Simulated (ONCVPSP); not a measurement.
Pseudopotential generation for As (Z = 33): ONCV, PBEsol, scalar-relativistic.

```json
{"Element": "As (Z = 33)", "Generator": "ONCVPSP 4.0.1", "Type": "optimised norm-conserving Vanderbilt (ONCV)", "Functional": "PBEsol", "Relativity": "scalar-relativistic", "Frozen core": "[Ar]", "Valence charge": "15", "Reference configuration": "3d10 4s2 4p2.5 (charge +0.5)", "Partial waves": "4s: rc 1.65 bohr, ncon 4, nbas 7, qcut 4.9 1/bohr, 2 projectors, debl 3.4 Ha; 4p: rc 2.10 bohr, ncon 4, nbas 9, qcut 3.6 1/bohr, 1 projector; 3d: rc 1.10 bohr, ncon 4, nbas 9, qcut 14.7 1/bohr, local", "Local potential": "the d channel", "Core correction": "Teter function, fcfact 5, rcfact 1.5"}
```

All-electron outer shells of the reference configuration (PBEsol, scalar-relativistic, ld1.x):

```csv
shell,level (eV),outermost node (bohr),outermost maximum (bohr)
3s,-194.54,0.25,0.52
3p,-138.10,0.22,0.52
3d,-45.27,–,0.47
4s,-18.76,0.73,1.61
4p,-9.10,0.78,1.95
```

Task: Does the generator finish with these settings?

Result: No. ONCVPSP 4.0.1 stopped with "ERROR pspot: first pseudo wave function has node, program will stop": the optimised pseudo-wave of the first projector has a node, so the radial equation cannot be inverted for a potential. It happened in the s channel.

Run time: the ONCVPSP run behind this lasted 0.33 s of wall time on one thread (processor not recorded).
